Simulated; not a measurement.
Species: Es2+. Configuration: [Rn] 5f9 7s2 (not the ground configuration). All-electron calculation, scalar-relativistic Kohn-Sham, PBE, spin-polarised, spherical densities, finite nucleus; open shells are filled with parallel spins first (spin-orbit coupling, left out, can overturn this in heavy ions); Fermi nuclear charge, rms radius 5.85 fm (estimated from 0.836 A^(1/3) + 0.57 fm). Program: a radial shooting solver on a logarithmic mesh with Libxc functionals.

Local quantities along the radius. ELF = 1/(1 + alpha^2) is the electron localisation function; alpha = (tau - tau_W)/tau_unif compares the Pauli kinetic energy density with that of the uniform gas (summed over spins). tau is taken from the large components.

```
   r/bohr * ELF (the largest magnitude, 1, reaches the edge; | marks zero)
0.0008106 |                                                      *
0.0009436 |                                                      *
 0.001107 |                                                      *
 0.001289 |                                                      *
 0.001513 |                                                      *
 0.001761 |                                                      *
 0.002067 |                                                      *
 0.002406 |                                                      *
 0.002823 |                                                      *
 0.003287 |                                                      *
 0.003857 |                                                      *
 0.004527 |                                                      *
  0.00527 |                                                     *
 0.006184 |                                                    *
 0.007199 |                                                   *
 0.008448 |                                               *
 0.009835 |                                         *
  0.01154 |                                *
  0.01344 |                        *
  0.01577 |                  *
  0.01836 |                  *
  0.02154 |                      *
  0.02508 |                             *
  0.02943 |                                    *
  0.03454 |                                        *
   0.0402 |                                       *
  0.04718 |                                  *
  0.05493 |                         *
  0.06446 |                   *
  0.07504 |                    *
  0.08806 |                             *
   0.1025 |                                    *
   0.1203 |                                     *
     0.14 |                              *
   0.1643 |                   *
   0.1929 |                  *
   0.2245 |                            *
   0.2635 |                                     *
   0.3067 |                                      *
     0.36 |                             *
    0.419 |                  *
   0.4918 |                 *
   0.5725 |                            *
   0.6718 |                                  *
   0.7821 |                               *
   0.9178 |                         *
    1.068 |                        *
    1.254 |                          *
    1.471 |                            *
    1.713 |                        *
     2.01 |                *
     2.34 |           *
    2.746 |            *
    3.197 |                       *
    3.752 |                                        *
    4.368 |                                                 *
    5.125 |                                                    *
    5.967 |                                                     *
    7.002 |                                                     *
    8.152 |                                                     *
```

On this mesh the ELF has minima near r = 0.018, 0.064, 0.19, 0.49, 1.1, 2.3 bohr, which separate the shells, and maxima near 0.035 (0.74), 0.12 (0.69), 0.31 (0.70), 0.67 (0.64), 1.5 (0.52).

Timing: the run behind this needed 0.45 s of wall time on one thread (processor not recorded).
